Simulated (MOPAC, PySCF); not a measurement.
C$_{4}$H$_{5}$N, SMILES `N#CC1CC1`, neutral singlet in the gas phase. 

Cartesian coordinates (Å):
```xyz
10

N      2.6523    -0.3340    -0.8481
C      1.6727    -0.2278    -0.2521
C      0.4472    -0.0939     0.4790
C     -0.6234     0.8481    -0.0349
C     -0.8376    -0.6263    -0.1241
H      0.5618    -0.1754     1.5517
H     -0.4047     1.3879    -0.9449
H     -1.1697     1.4093     0.7097
H     -0.7654    -1.0946    -1.0949
H     -1.5333    -1.0932     0.5585
```
Charge 0, multiplicity 1.

All levels are single points at this geometry (B3LYP-D3(BJ)/def2-TZVP); Pople sets use spherical d functions. Orbital energies aren't observables, and empty levels follow the basis.

```json
[
 {"level": "B3LYP-D3(BJ)/def2-TZVP in PySCF", "HOMO (eV)": "-8.30", "LUMO (eV)": "0.19", "gap (eV)": "8.49", "dipole (D)": "4.37", "vertical IE, Delta-SCF (eV)": "10.71"},
 {"level": "B3LYP/3-21G in PySCF", "HOMO (eV)": "-8.06", "LUMO (eV)": "1.14", "gap (eV)": "9.20", "dipole (D)": "3.92", "vertical IE, Delta-SCF (eV)": "–"},
 {"level": "B3LYP/6-311+G** in PySCF", "HOMO (eV)": "-8.34", "LUMO (eV)": "-0.30", "gap (eV)": "8.03", "dipole (D)": "4.42", "vertical IE, Delta-SCF (eV)": "–"},
 {"level": "BP86/6-31G* in PySCF", "HOMO (eV)": "-7.05", "LUMO (eV)": "-0.08", "gap (eV)": "6.96", "dipole (D)": "4.14", "vertical IE, Delta-SCF (eV)": "–"},
 {"level": "M06-2X/6-31G* in PySCF", "HOMO (eV)": "-9.51", "LUMO (eV)": "2.12", "gap (eV)": "11.63", "dipole (D)": "4.16", "vertical IE, Delta-SCF (eV)": "–"},
 {"level": "PBE/6-31G* in PySCF", "HOMO (eV)": "-6.95", "LUMO (eV)": "0.01", "gap (eV)": "6.96", "dipole (D)": "4.11", "vertical IE, Delta-SCF (eV)": "10.34"},
 {"level": "SVWN5/6-31G* in PySCF", "HOMO (eV)": "-7.11", "LUMO (eV)": "-0.20", "gap (eV)": "6.90", "dipole (D)": "4.19", "vertical IE, Delta-SCF (eV)": "10.56"},
 {"level": "HF/STO-3G in PySCF", "HOMO (eV)": "-9.91", "LUMO (eV)": "9.10", "gap (eV)": "19.01", "dipole (D)": "3.30", "vertical IE, Delta-SCF (eV)": "–"},
 {"level": "PM7 in MOPAC", "HOMO (eV)": "-11.83", "LUMO (eV)": "0.73", "gap (eV)": "12.56", "dipole (D)": "3.79", "vertical IE, Delta-SCF (eV)": "–"}
]
```
